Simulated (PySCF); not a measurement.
H₆NSi₂ (SMILES [SiH3][N][SiH3]), doublet, at a GFN2-xTB geometry with Si–N–Si exactly linear, which isn't shown to be a minimum.

Input for PySCF:
```python
from pyscf import gto, scf, dft

mol = gto.Mole()
mol.atom = '''
    Si    1.66704058   -0.21564473    0.06340929
    N     0.00000000    0.00000000    0.00000000
    Si   -1.66704058    0.21564473   -0.06340929
    H     2.07133989   -1.10699091   -1.03241083
    H     2.31973004    1.09264605   -0.08201896
    H     2.01821156   -0.81474582    1.35821990
    H    -2.29077909   -0.60334976    0.98491125
    H    -2.14890177   -0.20387251   -1.38650896
    H    -1.96960063    1.63631295    0.15780760
'''
mol.basis = 'sto-3g'
mol.spin = 1
mol.verbose = 4
mol.build()

mf = dft.UKS(mol)
mf.xc = 'm06l'
mf.kernel()
mf.analyze()
```

Problem. Give the total energy at the level M06L/STO-3G run with PySCF.

Solution. -629.804214 Ha

Problem. Predict the dipole moment from M06L/STO-3G.

Solution. 0.29 D

Problem. Give the nuclear repulsion energy at the level M06L/STO-3G.

Solution. 144.6238 Eh

Problem. Predict the HOMO energy (the highest occupied level of either spin, here a beta one) from M06L/STO-3G.

Solution. -1.28 eV

Problem. Give the number of basis functions at the level M06L/STO-3G.

Solution. 29

These values belong to the state on which the SCF converged, which isn't shown to be the lowest.
